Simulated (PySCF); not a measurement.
Finite-field polarisability of C⁺ (carbon, charge +1)

[He] 2s2 2p1, 2P determinant. Computed with PySCF 2.14 in def2-TZVPPD, with the non-relativistic Hamiltonian (point nucleus). Frozen: 1s2. Energy changes in a uniform field (μhartree):

| axis | F (au) | HF | MP2 | CCSD | CCSD(T) |
| --- | --- | --- | --- | --- | --- |
| x | 0.0056 | -99.613 | -89.283 | -88.452 | -88.476 |
| x | 0.0112 | -398.437 | -357.325 | -353.869 | -353.962 |
| y | 0.0057 | -99.508 | -94.529 | -91.100 | -91.073 |
| y | 0.0114 | -398.084 | -378.195 | -364.491 | -364.384 |

By symmetry the remaining axis equals x.

Derive α along x at CCSD(T) from the two fields.

With ΔE = −αF²/2 − γF⁴/24, α = −(16 ΔE(F) − ΔE(2F))/(6F²) = 5.642 bohr³.

And the mean polarisability at each level?

The components xx, yy, zz at CCSD(T) are 5.642, 5.606, 5.642, the third axis being equal by symmetry to one of the two computed. Means: HF 6.277, MP2 5.735, CCSD 5.630, CCSD(T) 5.630 bohr³.
